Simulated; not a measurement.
Consider the ligand exchange at a B–C bond: `OBCCO` + `[SiH3]N[SiH3]` → `OBN([SiH3])[SiH3]` + `CCO`.

Program: an electronic-structure code. Geometries: PBE0-D4/def2-TZVP. ΔE: electronic, gas phase. CCSD(T)/CBS is the MP2 limit (def2-TZVPP, def2-QZVPP) plus CCSD(T) − MP2 in def2-TZVPP, frozen cores. This one scheme is used for every species. Functionals use def2-TZVPP. Each species was taken in one conformer, which may not be the lowest.

```csv
species,PBE energy (Eh)
`OBCCO`,-255.55521
`[SiH3]N[SiH3]`,-637.63510
`OBN([SiH3])[SiH3]`,-738.32170
`CCO`,-154.90823
```

(1) Work out ΔE.

Largest T1 diagnostic among the species: 0.012.

Results:

(1) ΔE = (-738.32170) + (-154.90823) − (-255.55521) − (-637.63510) = -0.03962 Eh = -1.08 eV. CCSD(T)/CBS gives -1.16 eV.

The D4 term adds −0.07 eV with B3LYP and −0.04 eV with PBE0; it sums over pairs of atoms, weighted by their polarisabilities, and B3LYP, whose exchange is more repulsive, gets the larger term.

B3LYP here is the variant with VWN-RPA as its local correlation; programs differ in this.

Wall times of runs on species here: PBE0-D4/def2-TZVP vibrational analysis (2 runs), 63 s to 2.8 min each. They ran on 2 threads (processor not recorded). Development build of the program.
